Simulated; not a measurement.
Values are calculated unless marked as measured or tabulated.
Es3+, configuration [Rn] 5f9 7p1 (not the ground configuration). Level of theory: Dirac Kohn-Sham, PBE, spin-unpolarised, spherical densities, point nucleus; open shells fill j = l - 1/2 first (a radial shooting solver on a logarithmic mesh with Libxc functionals).

Normalised radial functions P(r) = r R(r) (large component), r in bohr:

r	6p3/2
0.0005948	0.0007
0.0006981	0.0009
0.0008192	0.0012
0.0009613	0.0016
0.001128	0.0021
0.001313	0.0027
0.001541	0.0037
0.001809	0.0049
0.002122	0.0065
0.002491	0.0085
0.002923	0.0112
0.00343	0.0148
0.004025	0.0193
0.004724	0.0251
0.005543	0.0324
0.006453	0.0410
0.007573	0.0521
0.008887	0.0654
0.01043	0.0812
0.01224	0.0991
0.01436	0.1188
0.01685	0.1390
0.01978	0.1579
0.02321	0.1729
0.02724	0.1801
0.03196	0.1751
0.03721	0.1548
0.04367	0.1135
0.05124	0.0507
0.06013	-0.0300
0.07057	-0.1184
0.08281	-0.1968
0.09718	-0.2421
0.114	-0.2315
0.1338	-0.1521
0.157	-0.0111
0.1828	0.1490
0.2146	0.2903
0.2518	0.3419
0.2955	0.2623
0.3467	0.0584
0.4069	-0.2058
0.4775	-0.4261
0.5603	-0.5005
0.6576	-0.3761
0.7717	-0.0777
0.9056	0.3036
1.054	0.6381
1.237	0.8726
1.452	0.9449
1.704	0.8662
1.999	0.6877
2.346	0.4759
2.753	0.2860
3.231	0.1474
3.792	0.0639
4.45	0.0226
5.18	0.0068
6.079	0.0015
7.133	0.0002
8.371	0.0000
9.824	0.0000
11.53	0.0000

6p3/2: eigenvalue -54.129 eV, 4 radial nodes at r = 0.0568, 0.159, 0.360, 0.798 bohr, <r> = 1.60 bohr, 90 % of the charge inside 2.29 bohr.

Run time: the run behind this needed 0.26 s of wall time on one thread (processor not recorded).
